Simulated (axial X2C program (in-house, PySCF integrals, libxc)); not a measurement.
FrO: from the spin-free to the two-component result

Computed with an in-house all-electron X2C program for linear molecules (integrals from PySCF). Spin-free means the one-electron spin-free X2C Hamiltonian; two-component (2c) means X2C with spin–orbit coupling and atomic mean-field two-electron Coulomb and Gaunt terms, so the difference of the two also holds small scalar two-electron terms. Basis: Fr dyall-cv3z [16s18p12d6f1g], O dyall-av3z [7s6p3d2f] (cores contracted in-house); Gaussian nuclei, density fitting, unrestricted open shells. Masses: Fr 223.020 u, O 15.995 u.

Spin-free state: M_S = 1/2, Λ = 0 (beyond evenly filled blocks: σα); fragments Fr + O.

| level | Re (Å) | ωe (cm⁻¹) | De (eV) | μ (D) |
| --- | --- | --- | --- | --- |
| PBE0 | 2.345 | 349.5 | 2.945 | -7.44 |
| HF | 2.475 | 330.1 | 1.068 | -8.68 |
| MP2 | 2.387 | 342.1 | 2.935 | n/a |
| CCSD | 2.394 | 341.9 | 2.727 | n/a |
| CCSD(T) | 2.386 | 342.3 | 2.812 | n/a |
| PBEsol | 2.279 | 364.8 | 3.465 | -6.85 |

Correlated methods: 15 electrons correlated (number of frozen shells: Fr 5 s, 4 p, 3 d, 1 f; O 1 s), 295 virtual spin orbitals or spinors in MP2, 89 natural virtuals in coupled cluster.

Dipoles are positive if O is the positive end.

Two-component determinant lowest at the distance of the search:

Ω = 1/2 (⟨Sz⟩ = 0.50, ⟨Lz⟩ = 0.00 at HF); fragments Fr + O.

```
  level  Re (Å)  ωe (cm⁻¹)  De (eV)  μ (D)
   PBE0   2.334      352.7    2.967  -7.30
     HF   2.466      332.5    1.077  -8.54
    MP2   2.378      344.6    2.946    n/a
   CCSD   2.385      344.4    2.741    n/a
CCSD(T)   2.378      344.7    2.823    n/a
 PBEsol   2.265      370.8    3.502  -6.72
```

Problem. From the two tables, how do the constants change at the CCSD(T) level (2c against spin-free)?

Solution. At the CCSD(T) level Re decreases by 0.008 Å and ωe rises by 2.4 cm⁻¹; De changes by 0.011 eV.

Occupations by symmetry block were frozen at the best pattern of an incomplete PBE0 search. De is counted from the lowest determinant-based energies of the atoms at the same level, without counterpoise correction. Density functionals use the spin component along the axis (collinear). Coupled cluster ran in a truncated set of natural virtual spinors; the MP2 energy of the rest was added. (T) has no such correction and the atoms are truncated less, which lowers De at CCSD(T) by a hundredth of an eV or more. The 2c atoms are single determinants rather than J levels; their spin–orbit lowering is only partly caught, and De is too large by that part. This holds for PBE0, PBEsol. PBE0 can misorder states that lie within some tenths of an eV, so this need not be the ground state of the molecule. The nearest other spin-free determinant of the search, M_S = 1/2, Λ = 1, lies 0.45 eV up at the distance of the search. Without a current term, density functionals place determinants with orbital angular momentum somewhat too high.

Timing: 10 timed runs behind this (inputs of 2 atoms) took 2.9 to 85 s of wall time each (median 8.6 s), on one thread of Arm Neoverse V1. The hosts were shared with other jobs, which can slow a run.
